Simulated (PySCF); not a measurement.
Problem. Write Cartesian coordinates for `C1CC(=CCC=1)[CH]C` [radical] as optimised with GFN2-xTB. (Doublet state.)

Solution. 
```xyz
19
C8H11 angstrom
C     -2.8308    0.1464   -0.0279
C     -1.7021   -0.6733   -0.5412
C     -0.3690   -0.3392   -0.3859
C      0.6282   -1.1452   -0.8876
C      2.0826   -0.8684   -0.7698
C      2.3841    0.3998   -0.0398
C      1.4496    1.1926    0.4523
C     -0.0185    0.9320    0.3455
H     -3.7861   -0.3133   -0.2659
H     -2.7670    0.2677    1.0564
H     -2.8143    1.1507   -0.4587
H     -1.9433   -1.5841   -1.0678
H      0.3525   -2.0505   -1.4101
H      2.5337   -0.8276   -1.7722
H      2.5793   -1.7080   -0.2616
H      3.4320    0.6447    0.0694
H      1.7195    2.1023    0.9734
H     -0.4470    0.9003    1.3545
H     -0.4933    1.7822   -0.1593
```

Orientation and origin are arbitrary. Atoms count from 1 in this order. C4 (carbon bonded to 2 C and H) is planar (angles 124.8°, 118.8° and 116.4°, sum 360.0°, 0.00 Å off the plane of its three neighbours). C7 (carbon bonded to 2 C and H) is planar (angles 124.3°, 120.5° and 115.2°, sum 360.0°, 0.00 Å off the plane of its three neighbours). The 8 C–C bonds span 1.321 Å (C6=C7, drawn double) to 1.508 Å (C3–C8, drawn single), a spread of 0.187 Å. The 6-membered ring C3–C4–C5–C6–C7–C8 has internal angles of 113.2° to 124.8°; it is planar, 0.00 Å rms from its mean plane, widest ring torsion 0°.

Bonds between heavy atoms (Å): C1–C2 1.486, C2–C3 1.383, C3=C4 1.377, C4–C5 1.485, C5–C6 1.494, C6=C7 1.321, C7–C8 1.495, C3–C8 1.508.

The geometry is computed with GFN2-xTB (gas phase). This method treats the open shell by occupation alone, without spin polarisation.

Point group: Cs (every atom within 0.08 Å of its image). No frequency check. Torsions: C1–C2–C3–C4 180°.

One conformer stands for the species.

Run time: the calculation behind this (19 atoms in its input) took 1.8 min on one thread (processor not recorded).
